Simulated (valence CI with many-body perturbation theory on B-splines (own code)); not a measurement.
**Sensitivity of CI+MBPT for Er XXVIII**

Calculated by configuration interaction combined with many-body perturbation theory (CI+MBPT): five valence electrons over a frozen Dirac-Fock core [Kr], radial functions for each j: 6 s, 6 p, 5 d, 5 f, 1 g, with the one-electron correlation potential Σ1 (screened to all orders), the two-electron term Σ2, the three-electron term Σ3, Breit, model QED; selected single and double excitations, second order for the rest, scaled by the run's own slope (own B-spline code, finite nucleus).

The last digits are not significant, and no measured levels were compared; by estimate large intervals hold to a few tenths of a per cent, small ones and those within an open d or f shell to about a per cent. Only levels of the ground parity were solved; by the run's estimate the other parity begins above the list, which can be wrong where configurations are misplaced.

The reference run has the lowest level (4d3/2^4 4d5/2) J=5/2 and an ionisation energy of 989.942 eV. Its largest variational space holds 9997 state functions.

Levels are named by their leading jj configuration (3d3/2^4 stands for four electrons in 3d with j = 3/2), which in mixed levels can hold well under half, so a name can repeat and another be missing. Letters in brackets count levels of one name in rising energy.

Changed runs:
A. shift of the energy in Σ1 (hartree) 0 → 5.689
B. scale of Σ1 1 → 0; scale of Σ2 1 → 0; three-electron term on → off
C. highest l in the core sums 6 → 7
D. size limit of the variational space 10000 → 100; second order for the rest on → off (bad on purpose)

Excitation energies of the reference run in cm⁻¹, and shifts in cm⁻¹:

```csv
Level,Reference,A,B,C,D
(4d3/2^3 4d5/2^2) J=5/2 [a],57944,+578,+49,-3.1,+4889
(4d3/2^3 4d5/2^2) J=7/2 [a],90019,+626,+2837,-2.5,+7806
(4d3/2^3 4d5/2^2) J=3/2 [a],93136,+634,+1502,-2.1,-238
(4d3/2^3 4d5/2^2) J=11/2,96462,+639,+4102,-2.5,-100
(4d3/2^3 4d5/2^2) J=9/2,105379,+685,+3930,-2.7,+7203
(4d3/2^3 4d5/2^2) J=5/2 [b],109873,+762,+2801,-3.0,+7603
(4d3/2^3 4d5/2^2) J=1/2,115113,+766,+1452,-2.4,-2219
(4d3/2^3 4d5/2^2) J=7/2 [b],126173,+676,+5570,-1.7,+9011
(4d3/2^2 4d5/2^3) J=5/2 [a],148187,+1229,+241,-5.1,+8289
(4d3/2^3 4d5/2^2) J=3/2 [b],156760,+880,+1759,-1.1,+3470
(4d3/2^2 4d5/2^3) J=7/2 [a],163872,+1360,+2261,-6.4,+7831
(4d3/2^2 4d5/2^3) J=11/2,168518,+1365,+3856,-6.4,+5613
Ionisation energy (eV),989.942,+0.566,-5.485,-0.023,-0.793
```

Cost: 5 timed runs behind this needed 31 to 73 s of wall time each (median 71 s), on one thread of Arm Neoverse V1. The hosts were shared with other jobs.
